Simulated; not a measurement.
Geometry optimisation of MoO octamethylporphyrin (C28H28MoN4O).

```yaml
crystal:
  periodic: [false, false, false]
  atoms:
    - {symbol: C, position_ang: [-2.622900, 5.039000, -0.039600]}
    - {symbol: C, position_ang: [-1.551000, 4.034600, -0.029700]}
    - {symbol: C, position_ang: [-0.161500, 4.301500, -0.038400]}
    - {symbol: C, position_ang: [0.447800, 5.677600, -0.049700]}
    - {symbol: C, position_ang: [0.536300, 3.072400, -0.036600]}
    - {symbol: C, position_ang: [1.928200, 2.915800, -0.047200]}
    - {symbol: C, position_ang: [2.628200, 1.687600, -0.032800]}
    - {symbol: N, position_ang: [2.037800, 0.416000, -0.037100]}
    - {symbol: C, position_ang: [3.070200, -0.531700, -0.020600]}
    - {symbol: C, position_ang: [2.893900, -1.946500, -0.056200]}
    - {symbol: C, position_ang: [1.704900, -2.625700, -0.030400]}
    - {symbol: N, position_ang: [0.419900, -2.033800, -0.038300]}
    - {symbol: C, position_ang: [-0.541300, -3.071600, -0.052500]}
    - {symbol: C, position_ang: [-1.933400, -2.907900, -0.023200]}
    - {symbol: C, position_ang: [-2.634600, -1.707300, -0.046800]}
    - {symbol: N, position_ang: [-2.026200, -0.415100, -0.027900]}
    - {symbol: C, position_ang: [-3.099000, 0.550800, -0.030800]}
    - {symbol: C, position_ang: [-2.924500, 1.930700, -0.029000]}
    - {symbol: C, position_ang: [-1.695600, 2.637000, -0.017400]}
    - {symbol: N, position_ang: [-0.410000, 2.033100, -0.048900]}
    - {symbol: C, position_ang: [-4.287300, -0.160200, -0.043000]}
    - {symbol: C, position_ang: [-5.664600, 0.469100, -0.055800]}
    - {symbol: C, position_ang: [-4.031900, -1.550900, -0.029200]}
    - {symbol: C, position_ang: [-5.035900, -2.616600, -0.037100]}
    - {symbol: C, position_ang: [0.150800, -4.289000, -0.041900]}
    - {symbol: C, position_ang: [-0.465900, -5.676700, -0.029000]}
    - {symbol: C, position_ang: [1.530100, -4.012500, -0.043900]}
    - {symbol: C, position_ang: [2.617900, -5.035300, -0.036600]}
    - {symbol: C, position_ang: [4.286200, 0.156900, -0.050200]}
    - {symbol: C, position_ang: [5.665500, -0.451300, -0.053500]}
    - {symbol: C, position_ang: [4.030900, 1.519900, -0.039600]}
    - {symbol: C, position_ang: [5.028200, 2.629500, -0.036700]}
    - {symbol: H, position_ang: [-2.290800, 5.984900, -0.508100]}
    - {symbol: H, position_ang: [-3.502700, 4.677400, -0.629300]}
    - {symbol: H, position_ang: [-2.939600, 5.249300, 1.015600]}
    - {symbol: H, position_ang: [1.414700, 5.686500, 0.541800]}
    - {symbol: H, position_ang: [0.691400, 5.961400, -1.081300]}
    - {symbol: H, position_ang: [-0.237500, 6.413100, 0.397800]}
    - {symbol: H, position_ang: [2.534800, 3.808400, -0.050900]}
    - {symbol: H, position_ang: [3.826900, -2.517900, -0.040700]}
    - {symbol: H, position_ang: [-2.533200, -3.810400, -0.042900]}
    - {symbol: H, position_ang: [-3.802900, 2.533500, -0.047800]}
    - {symbol: H, position_ang: [-6.421600, -0.230800, 0.376400]}
    - {symbol: H, position_ang: [-5.684200, 1.380900, 0.581900]}
    - {symbol: H, position_ang: [-5.940200, 0.706600, -1.080600]}
    - {symbol: H, position_ang: [-6.001700, -2.270500, -0.473700]}
    - {symbol: H, position_ang: [-4.686700, -3.494100, -0.664100]}
    - {symbol: H, position_ang: [-5.204300, -2.979600, 1.007700]}
    - {symbol: H, position_ang: [0.212300, -6.402900, 0.408400]}
    - {symbol: H, position_ang: [-0.655600, -5.974700, -1.080000]}
    - {symbol: H, position_ang: [-1.404000, -5.679000, 0.537500]}
    - {symbol: H, position_ang: [3.489400, -4.692900, -0.630400]}
    - {symbol: H, position_ang: [2.946700, -5.232400, 1.015500]}
    - {symbol: H, position_ang: [2.285500, -6.005700, -0.509000]}
    - {symbol: H, position_ang: [5.951500, -0.735900, -1.078600]}
    - {symbol: H, position_ang: [5.675900, -1.384400, 0.584400]}
    - {symbol: H, position_ang: [6.422800, 0.227600, 0.380000]}
    - {symbol: H, position_ang: [5.209100, 2.979600, 0.995000]}
    - {symbol: H, position_ang: [6.007800, 2.296300, -0.492800]}
    - {symbol: H, position_ang: [4.693000, 3.471900, -0.645200]}
    - {symbol: Mo, position_ang: [0.008100, -0.011000, 0.400000]}
    - {symbol: O, position_ang: [0.001000, -0.002400, 2.074100]}
basis:
  gaussian: {orbitals: def2-SVP, fitting: {mean_field: def2-universal-jkfit}}
hamiltonian: {xc: pbe, dispersion: d4}
scf: {lower_state_search: "off"}
output: {orbitals: {seedname: orbitals}}
relax: {f_tol: 0.03, max_steps: 70}
```

```sh
$ dft run in.yaml --threads 2 --pin off --events-out ev --progress --plain --max-ram 22528MiB --backend cuda --devices 0, --max-vram 18GiB
```

Shortened log:

```
Functional definition: PBE
  name "PBE"
  cite "Perdew, Burke & Ernzerhof, Phys. Rev. Lett. 77, 3865 (1996) doi:10.1103/PhysRevLett.77.3865"
  parent pbe
  parameter kappa = 0.804
  parameter beta = 0.06672455060314922
  exchange = pbe_x(kappa = kappa, mu = beta*pi^2/3)
  correlation = pbe_c(beta = beta)
these checks for a lower state are left out or cut short: stability, starts, cluster_reference, orbital_swaps, neighbouring_geometries, increment
mean field -39288.05014080 eV, -1443.8092122777 hartree, gradient 1.0e-6 eV, S^2 0.000000; 0 other end points of the search recorded, 0 dependent functions left out
the calculation of the forces begins
relax step   1: F+E_penalty+E_count = -39290.92047681 eV  Δ(F+E_penalty+E_count) = +0.000e0 eV  max|allowed force component| = 2.952e0 eV/Å  Δτ_max = 0.0000 Å  (74 SCF iters, accepted)
these checks for a lower state are left out or cut short: stability, starts, cluster_reference, orbital_swaps, neighbouring_geometries, increment
mean field -39289.00312805 eV, -1443.8442339128 hartree, gradient 8.9e-6 eV, S^2 0.000000; 0 other end points of the search recorded, 0 dependent functions left out
the calculation of the forces begins
relax step   2: F+E_penalty+E_count = -39291.86378649 eV  Δ(F+E_penalty+E_count) = -9.433e-1 eV  max|allowed force component| = 1.525e0 eV/Å  Δτ_max = 0.1949 Å  (38 SCF iters, accepted)
these checks for a lower state are left out or cut short: stability, starts, cluster_reference, orbital_swaps, neighbouring_geometries, increment
mean field -39289.16580004 eV, -1443.8502119983 hartree, gradient 8.1e-6 eV, S^2 0.000000; 0 other end points of the search recorded, 0 dependent functions left out
the calculation of the forces begins
relax step   3: F+E_penalty+E_count = -39292.02626429 eV  Δ(F+E_penalty+E_count) = -1.625e-1 eV  max|allowed force component| = 3.995e-1 eV/Å  Δτ_max = 0.0968 Å  (37 SCF iters, accepted)
these checks for a lower state are left out or cut short: stability, starts, cluster_reference, orbital_swaps, neighbouring_geometries, increment
mean field -39289.19238760 eV, -1443.8511890734 hartree, gradient 9.2e-6 eV, S^2 0.000000; 0 other end points of the search recorded, 0 dependent functions left out
the calculation of the forces begins
relax step   4: F+E_penalty+E_count = -39292.04936008 eV  Δ(F+E_penalty+E_count) = -2.310e-2 eV  max|allowed force component| = 3.400e-1 eV/Å  Δτ_max = 0.0936 Å  (37 SCF iters, accepted)
these checks for a lower state are left out or cut short: stability, starts, cluster_reference, orbital_swaps, neighbouring_geometries, increment
mean field -39289.21329657 eV, -1443.8519574635 hartree, gradient 7.7e-6 eV, S^2 0.000000; 0 other end points of the search recorded, 0 dependent functions left out
the calculation of the forces begins
relax step   5: F+E_penalty+E_count = -39292.07076740 eV  Δ(F+E_penalty+E_count) = -2.141e-2 eV  max|allowed force component| = 1.361e-1 eV/Å  Δτ_max = 0.0648 Å  (29 SCF iters, accepted)
these checks for a lower state are left out or cut short: stability, starts, cluster_reference, orbital_swaps, neighbouring_geometries, increment
mean field -39289.22722082 eV, -1443.8524691703 hartree, gradient 8.4e-6 eV, S^2 0.000000; 0 other end points of the search recorded, 0 dependent functions left out
the calculation of the forces begins
relax step   6: F+E_penalty+E_count = -39292.08432456 eV  Δ(F+E_penalty+E_count) = -1.356e-2 eV  max|allowed force component| = 7.639e-2 eV/Å  Δτ_max = 0.0576 Å  (36 SCF iters, accepted)
these checks for a lower state are left out or cut short: stability, starts, cluster_reference, orbital_swaps, neighbouring_geometries, increment
mean field -39289.22399324 eV, -1443.8523505592 hartree, gradient 3.0e-6 eV, S^2 0.000000; 0 other end points of the search recorded, 0 dependent functions left out
the calculation of the forces begins
relax step   7: F+E_penalty+E_count = -39292.07924156 eV  Δ(F+E_penalty+E_count) = +5.083e-3 eV  max|allowed force component| = 3.994e-1 eV/Å  Δτ_max = 0.1953 Å  (38 SCF iters, rejected (line search))
these checks for a lower state are left out or cut short: stability, starts, cluster_reference, orbital_swaps, neighbouring_geometries, increment
mean field -39289.25137929 eV, -1443.8533569777 hartree, gradient 8.3e-6 eV, S^2 0.000000; 0 other end points of the search recorded, 0 dependent functions left out
the calculation of the forces begins
relax step   8: F+E_penalty+E_count = -39292.10921840 eV  Δ(F+E_penalty+E_count) = -2.489e-2 eV  max|allowed force component| = 6.989e-2 eV/Å  Δτ_max = 0.0976 Å  (35 SCF iters, accepted)
[...]
the calculation of the forces begins
relax step   9: F+E_penalty+E_count = -39292.12527428 eV  Δ(F+E_penalty+E_count) = -1.606e-2 eV  max|allowed force component| = 1.543e-1 eV/Å  Δτ_max = 0.0975 Å  (35 SCF iters, accepted)
these checks for a lower state are left out or cut short: stability, starts, cluster_reference, orbital_swaps, neighbouring_geometries, increment
mean field -39289.27580827 eV, -1443.8542547264 hartree, gradient 1.2e-6 eV, S^2 0.000000; 0 other end points of the search recorded, 0 dependent functions left out
the calculation of the forces begins
relax step  10: F+E_penalty+E_count = -39292.13415574 eV  Δ(F+E_penalty+E_count) = -8.881e-3 eV  max|allowed force component| = 1.698e-1 eV/Å  Δτ_max = 0.0562 Å  (31 SCF iters, accepted)
these checks for a lower state are left out or cut short: stability, starts, cluster_reference, orbital_swaps, neighbouring_geometries, increment
mean field -39289.27950171 eV, -1443.8543904577 hartree, gradient 1.7e-6 eV, S^2 0.000000; 0 other end points of the search recorded, 0 dependent functions left out
the calculation of the forces begins
relax step  11: F+E_penalty+E_count = -39292.13711903 eV  Δ(F+E_penalty+E_count) = -2.963e-3 eV  max|allowed force component| = 1.792e-1 eV/Å  Δτ_max = 0.0851 Å  (31 SCF iters, accepted)
these checks for a lower state are left out or cut short: stability, starts, cluster_reference, orbital_swaps, neighbouring_geometries, increment
mean field -39289.28598770 eV, -1443.8546288135 hartree, gradient 5.8e-6 eV, S^2 0.000000; 0 other end points of the search recorded, 0 dependent functions left out
the calculation of the forces begins
relax step  12: F+E_penalty+E_count = -39292.14265093 eV  Δ(F+E_penalty+E_count) = -5.532e-3 eV  max|allowed force component| = 3.394e-1 eV/Å  Δτ_max = 0.0472 Å  (28 SCF iters, accepted)
these checks for a lower state are left out or cut short: stability, starts, cluster_reference, orbital_swaps, neighbouring_geometries, increment
mean field -39289.29509819 eV, -1443.8549636177 hartree, gradient 5.4e-6 eV, S^2 0.000000; 0 other end points of the search recorded, 0 dependent functions left out
the calculation of the forces begins
relax step  13: F+E_penalty+E_count = -39292.15306245 eV  Δ(F+E_penalty+E_count) = -1.041e-2 eV  max|allowed force component| = 1.491e-1 eV/Å  Δτ_max = 0.0534 Å  (27 SCF iters, accepted)
these checks for a lower state are left out or cut short: stability, starts, cluster_reference, orbital_swaps, neighbouring_geometries, increment
mean field -39289.30173348 eV, -1443.8552074602 hartree, gradient 4.7e-6 eV, S^2 0.000000; 0 other end points of the search recorded, 0 dependent functions left out
the calculation of the forces begins
relax step  14: F+E_penalty+E_count = -39292.16011872 eV  Δ(F+E_penalty+E_count) = -7.056e-3 eV  max|allowed force component| = 4.859e-2 eV/Å  Δτ_max = 0.0143 Å  (27 SCF iters, accepted)
these checks for a lower state are left out or cut short: stability, starts, cluster_reference, orbital_swaps, neighbouring_geometries, increment
mean field -39289.30293930 eV, -1443.8552517733 hartree, gradient 5.0e-6 eV, S^2 0.000000; 0 other end points of the search recorded, 0 dependent functions left out
the calculation of the forces begins
relax step  15: F+E_penalty+E_count = -39292.16168197 eV  Δ(F+E_penalty+E_count) = -1.563e-3 eV  max|allowed force component| = 1.427e-2 eV/Å  Δτ_max = 0.0145 Å  (27 SCF iters, accepted)
Total energy: -39292.16178179 eV, -1443.9603122968 hartree
Atom 0 at    -2.668505     4.991843     0.019705 Å, force    -0.002066     0.001696    -0.000153 eV/Å
Atom 1 at    -1.516745     4.038369     0.034212 Å, force    -0.007788    -0.005509     0.006197 eV/Å
Atom 2 at    -0.163519     4.316135    -0.051051 Å, force     0.010095    -0.002356    -0.003446 eV/Å
Atom 3 at     0.513948     5.641760    -0.189915 Å, force     0.000474     0.003282     0.000049 eV/Å
Atom 4 at     0.526851     3.039798     0.016403 Å, force    -0.009835     0.001723    -0.000533 eV/Å
Atom 5 at     1.910974     2.877237     0.006754 Å, force     0.006567     0.000124     0.003896 eV/Å
Atom 6 at     2.592766     1.652574     0.044489 Å, force    -0.001761    -0.003041    -0.003263 eV/Å
Atom 7 at     1.995446     0.404978     0.099953 Å, force     0.005898    -0.002798     0.003624 eV/Å
Atom 8 at     3.030143    -0.514152     0.053970 Å, force    -0.000586     0.005591    -0.008963 eV/Å
Atom 9 at     2.877625    -1.907707     0.015642 Å, force     0.002019     0.003200     0.006046 eV/Å
Atom 10 at     1.666216    -2.596617     0.018396 Å, force    -0.010031    -0.008652     0.014274 eV/Å
Atom 11 at     0.424488    -1.995825     0.136327 Å, force    -0.000016    -0.010366    -0.005801 eV/Å
Atom 12 at    -0.503528    -3.024683     0.123368 Å, force     0.010733    -0.002011    -0.009452 eV/Å
Atom 13 at    -1.892799    -2.863273     0.097434 Å, force    -0.005873    -0.004993    -0.008150 eV/Å
Atom 14 at    -2.599801    -1.653698     0.060117 Å, force     0.010654     0.007544     0.008159 eV/Å
Atom 15 at    -2.012324    -0.405500     0.138468 Å, force    -0.007701    -0.002739    -0.007782 eV/Å
Atom 16 at    -3.038858     0.515628     0.051667 Å, force     0.011730    -0.004016     0.005866 eV/Å
Atom 17 at    -2.856800     1.904432     0.089197 Å, force    -0.001540    -0.000350     0.007484 eV/Å
Atom 18 at    -1.638610     2.591286     0.121180 Å, force     0.010221     0.008229    -0.006345 eV/Å
Atom 19 at    -0.383412     2.003365     0.131761 Å, force    -0.008953     0.006220    -0.001149 eV/Å
Atom 20 at    -4.311320    -0.162116    -0.078976 Å, force    -0.002297     0.000096    -0.005469 eV/Å
Atom 21 at    -5.637497     0.521213    -0.185951 Å, force    -0.008168     0.004496    -0.001903 eV/Å
Atom 22 at    -4.035655    -1.525142    -0.072686 Å, force    -0.004427     0.000739     0.001786 eV/Å
Atom 23 at    -4.992144    -2.671639    -0.161476 Å, force    -0.000836    -0.000910     0.002255 eV/Å
Atom 24 at     0.170502    -4.310473     0.030436 Å, force    -0.005673     0.004519    -0.004639 eV/Å
Atom 25 at    -0.521422    -5.635776     0.006633 Å, force    -0.003648    -0.006421    -0.000121 eV/Å
Atom 26 at     1.525561    -4.040450    -0.054811 Å, force     0.006172     0.007727     0.003924 eV/Å
Atom 27 at     2.664992    -4.999363    -0.188720 Å, force     0.007413    -0.006141     0.000934 eV/Å
Atom 28 at     4.309690     0.164139    -0.007721 Å, force    -0.002288    -0.007222    -0.000924 eV/Å
Atom 29 at     5.637179    -0.520455    -0.085733 Å, force     0.003249    -0.000213    -0.000234 eV/Å
Atom 30 at     4.035178     1.523560    -0.015514 Å, force    -0.003302     0.003911     0.006524 eV/Å
Atom 31 at     4.992773     2.669351    -0.099617 Å, force     0.000970     0.000444     0.000812 eV/Å
Atom 32 at    -2.328365     6.041757    -0.064469 Å, force     0.000586    -0.000494     0.001050 eV/Å
Atom 33 at    -3.354248     4.796376    -0.832073 Å, force     0.002294     0.000097    -0.000548 eV/Å
Atom 34 at    -3.276773     4.911669     0.945384 Å, force     0.001217    -0.001293    -0.002369 eV/Å
Atom 35 at     1.232763     5.823219     0.637012 Å, force    -0.002116    -0.000836     0.000940 eV/Å
Atom 36 at     1.091600     5.708294    -1.136299 Å, force    -0.000262    -0.000923     0.002191 eV/Å
Atom 37 at    -0.213698     6.475742    -0.185478 Å, force    -0.000720    -0.000252    -0.000396 eV/Å
Atom 38 at     2.523907     3.787718    -0.042736 Å, force    -0.002653    -0.003125     0.000381 eV/Å
Atom 39 at     3.796771    -2.508027    -0.030583 Å, force    -0.004842     0.003429    -0.005541 eV/Å
Atom 40 at    -2.491209    -3.783781     0.043355 Å, force     0.000530     0.004291     0.005967 eV/Å
Atom 41 at    -3.765135     2.521414     0.039503 Å, force     0.000464    -0.004077    -0.006004 eV/Å
Atom 42 at    -6.471876    -0.206236    -0.201171 Å, force     0.003631     0.002121    -0.001619 eV/Å
Atom 43 at    -5.814692     1.210109     0.666776 Å, force     0.000344    -0.005874    -0.000255 eV/Å
Atom 44 at    -5.712714     1.131255    -1.111803 Å, force     0.002985    -0.002245     0.008456 eV/Å
Atom 45 at    -6.037671    -2.324053    -0.267561 Å, force    -0.000464     0.000858     0.001155 eV/Å
Atom 46 at    -4.770593    -3.326276    -1.030920 Å, force    -0.000899     0.001139    -0.001296 eV/Å
Atom 47 at    -4.947049    -3.314340     0.743401 Å, force     0.001010     0.000058    -0.002082 eV/Å
Atom 48 at     0.201056    -6.472955    -0.042903 Å, force    -0.000944     0.002770    -0.001376 eV/Å
Atom 49 at    -1.199302    -5.730383    -0.868806 Å, force     0.002919     0.002117     0.006013 eV/Å
Atom 50 at    -1.145332    -5.787660     0.912533 Å, force     0.004088     0.000706    -0.001530 eV/Å
Atom 51 at     3.272329    -4.788778    -1.094288 Å, force    -0.005775    -0.002995     0.003973 eV/Å
Atom 52 at     3.354658    -4.939494     0.680498 Å, force    -0.004527     0.001979    -0.008510 eV/Å
Atom 53 at     2.312793    -6.046385    -0.260498 Å, force     0.001412     0.005697     0.003634 eV/Å
Atom 54 at     5.732948    -1.128257    -1.010718 Å, force    -0.001741    -0.000306     0.001437 eV/Å
Atom 55 at     5.793732    -1.211144     0.769396 Å, force    -0.000097     0.001245     0.001037 eV/Å
Atom 56 at     6.471774     0.206615    -0.081298 Å, force    -0.000473     0.000682    -0.000647 eV/Å
Atom 57 at     4.897095     3.349180     0.773399 Å, force    -0.001520    -0.000786    -0.001417 eV/Å
Atom 58 at     6.042951     2.321532    -0.135164 Å, force     0.000729    -0.000633     0.001393 eV/Å
Atom 59 at     4.817458     3.285927    -1.006626 Å, force     0.000768    -0.000854    -0.001748 eV/Å
Atom 60 at    -0.022470    -0.005509     0.722923 Å, force     0.002936     0.004758     0.000070 eV/Å
Atom 61 at    -0.134998    -0.034126     2.396371 Å, force     0.001716     0.000948    -0.005859 eV/Å
Dipole moment:     0.023065     0.005502    -0.552090 e Å
Checks for a lower state left out: stability, starts, cluster_reference, orbital_swaps, neighbouring_geometries, increment
```

Run time 95 s (2 threads of AMD EPYC 7R13 on a shared host and a share (18 GiB) of an NVIDIA H100 80GB HBM3).

In the def2 sets Mo takes a core potential; there is no spin–orbit coupling. Single mean-field runs in def2-SVP are fitted with def2-universal-jkfit.
